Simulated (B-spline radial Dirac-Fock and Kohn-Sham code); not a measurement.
Compton profile of Pa¹¹⁺

System: the Pa¹¹⁺ ion in the configuration [Xe] 4f14 5d10 6s2.

Input of the calculation (task.json; shells as n, l, electrons):

```json
{"items": [{
  "Z": 91,
  "q": 11,
  "cfg": [[1, 0, 2], [2, 0, 2], [2, 1, 6], [3, 0, 2], [3, 1, 6], [3, 2, 10], [4, 0, 2], [4, 1, 6], [4, 2, 10], [4, 3, 14], [5, 0, 2], [5, 1, 6], [5, 2, 10], [6, 0, 2]],
  "A": 231,
  "rrms": 5.6995,
  "do": ["scatter"],
  "s": [0.0, 0.08, 0.1, 0.12, 0.15, 0.18, 0.21, 0.26, 0.31, 0.38, 0.46, 0.55, 0.67, 0.81, 0.98, 1.18, 1.43, 1.73, 2.1, 2.54, 3.07, 3.72, 4.5],
  "pz": [0, 0.1, 0.2, 0.3, 0.4, 0.5, 0.6, 0.8, 1.0, 1.2, 1.4, 1.6, 1.8, 2.0, 2.5, 3.0, 4.0, 5.0, 7.0, 10.0, 15.0, 20.0, 30.0, 40.0, 60.0, 100.0],
  "hv_scatter": [1000, 2000, 5000, 17479.3, 50000, 100000, 200000, 1000000]
}]}
```

Run with: `python xray_run.py task.json out`

These are calculated numbers from a B-spline atomic structure program; the model is the impulse approximation on configuration-average Dirac-Fock orbitals. pz is in atomic units of momentum; subshell profiles are per electron, for a selection of subshells; open shells are spread over both j values by their weights.

```csv
pz,J total,J 3p1/2,J 4s1/2,J 4p3/2,J 6s1/2
0,6.608,0.0346,0.118,0.0811,0.460
0.2,6.558,0.0346,0.117,0.0811,0.439
0.3,6.499,0.0346,0.117,0.0811,0.413
0.4,6.420,0.0346,0.116,0.0811,0.380
0.5,6.327,0.0346,0.115,0.0811,0.342
0.6,6.224,0.0346,0.114,0.0811,0.301
0.8,6.005,0.0346,0.112,0.0811,0.218
1,5.793,0.0346,0.109,0.0810,0.149
1.2,5.599,0.0346,0.105,0.0808,0.0996
1.4,5.424,0.0346,0.101,0.0805,0.0716
1.6,5.254,0.0346,0.0970,0.0801,0.0595
1.8,5.078,0.0345,0.0922,0.0795,0.0563
2,4.886,0.0345,0.0872,0.0787,0.0561
2.5,4.333,0.0345,0.0739,0.0758,0.0489
3,3.751,0.0344,0.0607,0.0714,0.0309
4,2.874,0.0340,0.0378,0.0585,0.00898
5,2.396,0.0334,0.0226,0.0429,0.00724
7,1.778,0.0308,0.0127,0.0175,0.00342
10,1.069,0.0241,0.0115,0.00613,0.000852
15,0.5271,0.0113,0.00341,0.00478,0.000401
20,0.3019,0.00395,0.00124,0.00166,9.03e-05
30,0.1215,0.00127,0.000821,0.000392,5.90e-05
40,0.05824,0.00117,0.000209,0.000332,1.55e-05
60,0.01909,0.000490,3.75e-05,9.55e-05,2.44e-06
100,0.004482,6.40e-05,2.27e-05,6.76e-06,1.49e-06
```

J(0) = 6.608. The 6s1/2 subshell gives the largest part, 14 %.

Mean momentum ⟨p⟩ by subshell (a.u.): 1s1/2 109, 2s1/2 38.8, 2p1/2 50.3, 2p3/2 40.8, 3s1/2 19.3, 3p1/2 22.9, 3p3/2 20.0, 3d3/2 24.1, 3d5/2 23.2, 4s1/2 10.3, 4p1/2 11.6, 4p3/2 10.4, 4d3/2 11.7, 4d5/2 11.3, 4f5/2 12.3, 4f7/2 12.1, 5s1/2 5.09, 5p1/2 5.47, 5p3/2 4.95, 5d3/2 5.11, 5d5/2 4.95, 6s1/2 2.68.
